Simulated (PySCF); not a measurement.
Structure problem from calculated spectra and properties.

Formula: C3H8OSSi2.

| Property | Result |
| --- | --- |
| NMR, other nuclei | isotropic shieldings of nuclei other than C and H, by class: 93 (1 O), 367 (1 Si), 387 (1 Si), -29 (1 S) ppm [GIAO PBE0/pcSseg-1] |
| Dipole | 4.90 D [B3LYP/def2-SVPD] |
| Rotational structure | rotational constants A, B, C: 2.175, 1.225, 0.874 GHz [GFN2-xTB] |
| Triplet | lowest triplet excitation (Tamm–Dancoff): 2.65 eV [TDA B3LYP/def2-SVPD] |
| 13C NMR | chemical shifts (computed TMS as zero) by class: 228.5 (1 C), 39.2 (1 C), -11.6 (1 C) ppm [GIAO PBE0/pcSseg-1] |
| 1H NMR | chemical shifts (computed TMS as zero) by class: 5.28 (2 H), 4.53 (2 H), 2.97 (2 H), 0.20 (2 H) ppm [GIAO PBE0/pcSseg-1] |

The electronic properties come from PySCF, for the isolated species, density fitting. Levels stand in brackets. One conformer (not necessarily the lowest) at the GFN2-xTB geometry, without solvent, vibrations or thermal averaging. NMR values are class means; diastereotopic atoms form classes of their own.

Task: Give a SMILES that accounts for the data.

Result: Numbering: `[S:1]=[C:2]1[CH2:3][SiH2:4][CH2:5][SiH2:6][O:7]1`. Its formula, C3H8OSSi2, gives 2 degrees of unsaturation: 1 ring and 1 π bond in the structure found. 3 carbons fall into 3 classes; from least to most shielded: thiocarbonyl carbon [C2] (228.5 ppm), ring sp3 carbon bound to silicon [C3] (39.2 ppm), ring sp3 carbon bound to silicon [C5] (-11.6 ppm). Hydrogen classes from least to most shielded: 2 H on an oxygen-bound silicon, Si6 (5.28 ppm), 2 H on an SiH2 silicon, Si4 (4.53 ppm), 2 H on an sp3 carbon bound to silicon, C3 (2.97 ppm, a mean of values up to 1.1 ppm apart in this geometry), 2 H on an sp3 carbon bound to silicon, C5 (0.20 ppm). The other shieldings belong to: 93 ppm, silyl ether oxygen [O7]; 367 ppm, oxygen-bound silicon [Si6]; 387 ppm, SiH2 silicon [Si4]; -29 ppm, thiocarbonyl sulfur [S1]. The optimised geometry has point group C1 and is an asymmetric top. Structure: `S=C1C[SiH2]C[SiH2]O1`. Computed isomers that give other values at the same levels: `COC1=CS[SiH2][SiH2]1` (13C chemical shifts (computed TMS as zero) by class: 162.9 (1 C), 113.7 (1 C), 57.8 (1 C) ppm); `C=C(C=O)[SiH2]S[SiH3]` (13C chemical shifts (computed TMS as zero) by class: 202.3 (1 C), 157.9 (1 C), 153.9 (1 C) ppm); `[SiH3][C@@H]1CC(=S)O[SiH2]1` (13C chemical shifts (computed TMS as zero) by class: 231.1 (1 C), 48.3 (1 C), 3.1 (1 C) ppm). The assignments are read from this structure; whether some other isomer fits the data as well wasn't checked.

Wall time of the runs with 15 atoms in the input: PBE0/pcSseg-1 NMR shielding (4 runs), 54 s to 1.8 min each; TDDFT B3LYP/def2-SVPD, 86 s. They ran on one thread of Arm Neoverse N1 or Intel Xeon at 2.5 GHz. This isn't a like-for-like benchmark. The hosts were shared, so the times are rough.
